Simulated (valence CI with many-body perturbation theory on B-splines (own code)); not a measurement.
## Cn CVIII: calculated level list

Computed by valence CI with perturbative core correlation (CI+MBPT): three valence electrons over a frozen Dirac-Fock core [He], radial functions for each j: 11 s, 11 p, 10 d, 8 f, 5 g, 2 h, with the one-electron correlation potential Σ1 (screened to all orders), the two-electron term Σ2, the three-electron term Σ3, Breit, model QED; selected single and double excitations, second order for the rest, scaled by the run's own slope (own B-spline code, finite nucleus).

The last digits are not significant, and no measured levels were compared; by estimate large intervals hold to a few tenths of a per cent, small ones and those within an open d or f shell to about a per cent. The start configuration was taken from a lighter ion of the sequence.

Levels 46 to 90 of 209, with energies above the lowest level, (2s^2 2p1/2) J=1/2. "Leading %" is the weight of the configuration and term that name the level; weights of strongly mixed levels are sums over their largest components and can fall short. In the jj column 3d3/2^4 stands for four electrons in 3d with j = 3/2.

| No. | Configuration | Term | J | E (eV) | Leading % | g | Second component | Leading jj |
| --- | --- | --- | --- | --- | --- | --- | --- | --- |
| 46 | 2s.2p.4s | 4P° | 1/2 | 41663 | 82 | 2.261 | 17 % 2s.2p.4s 2P° | 2s 2p1/2 4s (100 %) |
| 47 | 2s.2p.4s | 4P° | 3/2 | 41698 | 56 | 1.455 | 44 % 2s.2p.4s 2P° | 2s 2p1/2 4s (100 %) |
| 48 | 2s.2p.4p | 4D | 1/2 | 41707 | 70 | 0.288 | 21 % 2s.2p.4p 2P | 2s 2p1/2 4p1/2 (100 %) |
| 49 | 2s.2p.4s | 2P° | 1/2 | 41717 | 92 | 0.648 | 8 % 2s.2p.4s 4P° | 2s 2p1/2 4s (100 %) |
| 50 | 2s.2p.4p | 4D | 3/2 | 41741 | 38 | 1.010 | 36 % 2s.2p.4p 2D | 2s 2p1/2 4p1/2 (100 %) |
| 51 | 2s.2p.4p | 4P | 1/2 | 41772 | 42 | 1.732 | 31 % 2s.2p.4p 2S | 2s 2p1/2 4p1/2 (100 %) |
| 52 | 2p2.4s | 4P | 1/2 | 42221 | 44 | 1.972 | 32 % 2p2.4s 2S | 2p1/2^2 4s (98 %) |
| 53 | 2p2.4p | 2P° | 1/2 | 42260 | 48 | 0.634 | 36 % 2p2.4p 4D° | 2p1/2^2 4p1/2 (98 %) |
| 54 | 2s.2p.3s | 4P° | 5/2 | 42820 | 100 | 1.508 |  | 2s 2p3/2 3s (100 %) |
| 55 | 2s2.4p | 2P° | 3/2 | 42821 | 86 | 1.315 | 9 % 2s.2p.3s 2P° | 2s^2 4p3/2 (86 %) |
| 56 | 2s2.4d | 2D | 3/2 | 42863 | 98 | 0.778 |  | 2s^2 4d3/2 (98 %) |
| 57 | 2s.2p.3s | 2P° | 3/2 | 42888 | 63 | 1.330 | 24 % 2s.2p.3s 4P° | 2s 2p3/2 3s (87 %) |
| 58 | 2s.2p.3p | 2D | 5/2 | 42976 | 44 | 1.242 | 38 % 2s.2p.3p 4D | 2s 2p3/2 3p1/2 (98 %) |
| 59 | 2s.2p.3p | 4P | 3/2 | 42987 | 44 | 1.560 | 27 % 2s.2p.3p 4S | 2s 2p3/2 3p1/2 (98 %) |
| 60 | 2s.2p.3s | 2P° | 1/2 | 43006 | 89 | 0.802 | 11 % 2s.2p.3s 4P° | 2s 2p3/2 3s (100 %) |
| 61 | 2s.2p.3s | 2P° | 3/2 | 43029 | 83 | 1.331 | 16 % 2s.2p.3s 4P° | 2s 2p3/2 3s (99 %) |
| 62 | 2s.2p.4p | 2D | 3/2 | 43107 | 31 | 1.233 | 26 % 2s.2p.4p 4D | 2s 2p1/2 4p3/2 (90 %) |
| 63 | 2s.2p.3p | 2P | 1/2 | 43137 | 21 | 1.322 | 18 % 2s.2p.4p 2P | 2s 2p1/2 4p3/2 (54 %) |
| 64 | 2s.2p.4p | 4P | 3/2 | 43138 | 20 | 1.292 | 18 % 2s.2p.3p 2D | 2s 2p1/2 4p3/2 (67 %) |
| 65 | 2s.2p.4d | 4F° | 3/2 | 43140 | 56 | 0.688 | 16 % 2s.2p.4d 2D° | 2s 2p1/2 4d3/2 (100 %) |
| 66 | 2s.2p.4p | 4D | 5/2 | 43148 | 32 | 1.252 | 27 % 2s.2p.4p 2D | 2s 2p1/2 4p3/2 (82 %) |
| 67 | 2s.2p.3p | 2P | 1/2 | 43158 | 23 | 1.310 | 15 % 2s.2p.4p 2P | 2s 2p3/2 3p1/2 (51 %) |
| 68 | 2s.2p.3p | 2D | 3/2 | 43163 | 32 | 0.995 | 18 % 2s.2p.4p 2D | 2s 2p3/2 3p1/2 (56 %) |
| 69 | 2s2.4d | 2D | 5/2 | 43163 | 82 | 1.194 | 6 % 2s.2p.4p 4D | 2s^2 4d5/2 (82 %) |
| 70 | 2s2.4f | 2F° | 5/2 | 43173 | 52 | 0.888 | 16 % 2s.2p.4d 4F° | 2s^2 4f5/2 (52 %) |
| 71 | 2s2.4f | 2F° | 5/2 | 43177 | 46 | 0.895 | 18 % 2s.2p.4d 4F° | 2s 2p1/2 4d3/2 (53 %) |
| 72 | 2s.2p.4d | 2D° | 3/2 | 43183 | 29 | 0.983 | 22 % 2s.2p.4d 2P° | 2s 2p1/2 4d3/2 (100 %) |
| 73 | 2s.2p.4d | 4D° | 1/2 | 43186 | 51 | 0.498 | 44 % 2s.2p.4d 2P° | 2s 2p1/2 4d3/2 (100 %) |
| 74 | 2p2.3s | 4P | 3/2 | 43310 | 88 | 1.599 | 7 % 2p2.3s 2P | 2p1/2 2p3/2 3s (99 %) |
| 75 | 2s2.4f | 2F° | 7/2 | 43310 | 98 | 1.123 |  | 2s^2 4f7/2 (98 %) |
| 76 | 2p2.3s | 2D | 5/2 | 43318 | 66 | 1.242 | 33 % 2p2.3s 4P | 2p1/2 2p3/2 3s (99 %) |
| 77 | 2p2.3s | 2P | 1/2 | 43335 | 63 | 1.254 | 32 % 2p2.3s 4P | 2p1/2 2p3/2 3s (95 %) |
| 78 | 2p2.3s | 2D | 3/2 | 43340 | 61 | 0.889 | 36 % 2p2.3s 2P | 2p1/2 2p3/2 3s (96 %) |
| 79 | 2p2.3p | 4P° | 1/2 | 43392 | 50 | 1.696 | 28 % 2p2.3p 4D° | 2p1/2 2p3/2 3p1/2 (100 %) |
| 80 | 2p2.3p | 4D° | 3/2 | 43394 | 52 | 1.066 | 24 % 2p2.3p 2D° | 2p1/2 2p3/2 3p1/2 (100 %) |
| 81 | 2p2.3p | 2F° | 5/2 | 43397 | 51 | 0.975 | 30 % 2p2.3p 2D° | 2p1/2 2p3/2 3p1/2 (100 %) |
| 82 | 2s.2p.4d | 4D° | 5/2 | 43439 | 29 | 1.234 | 26 % 2s.2p.4d 4P° | 2s 2p1/2 4d5/2 (100 %) |
| 83 | 2s.2p.4f | 4G | 5/2 | 43450 | 42 | 0.842 | 19 % 2s.2p.4f 2D | 2s 2p1/2 4f5/2 (100 %) |
| 84 | 2s.2p.4d | 2F° | 7/2 | 43474 | 44 | 1.185 | 34 % 2s.2p.4d 4F° | 2s 2p1/2 4d5/2 (100 %) |
| 85 | 2s.2p.4d | 2F° | 5/2 | 43480 | 36 | 1.125 | 30 % 2s.2p.4d 2D° | 2s 2p1/2 4d5/2 (100 %) |
| 86 | 2s.2p.4d | 2P° | 3/2 | 43483 | 40 | 1.170 | 29 % 2s.2p.4d 2D° | 2s 2p1/2 4d5/2 (100 %) |
| 87 | 2s.2p.4f | 2G | 7/2 | 43486 | 42 | 0.939 | 31 % 2s.2p.4f 4G | 2s 2p1/2 4f5/2 (100 %) |
| 88 | 2s.2p.4f | 4G | 5/2 | 43489 | 32 | 0.872 | 31 % 2s.2p.4f 2F | 2s 2p1/2 4f5/2 (100 %) |
| 89 | 2s.2p.4f | 4F | 3/2 | 43490 | 45 | 0.692 | 44 % 2s.2p.4f 2D | 2s 2p1/2 4f5/2 (100 %) |
| 90 | 2p2.3p | 2P° | 3/2 | 43527 | 42 | 1.247 | 21 % 2p2.3p 2D° | 2p1/2 2p3/2 3p1/2 (96 %) |

Timing: the run behind this needed 1.7 min on one thread of Arm Neoverse V1. The host was shared with other jobs, which can slow a run.
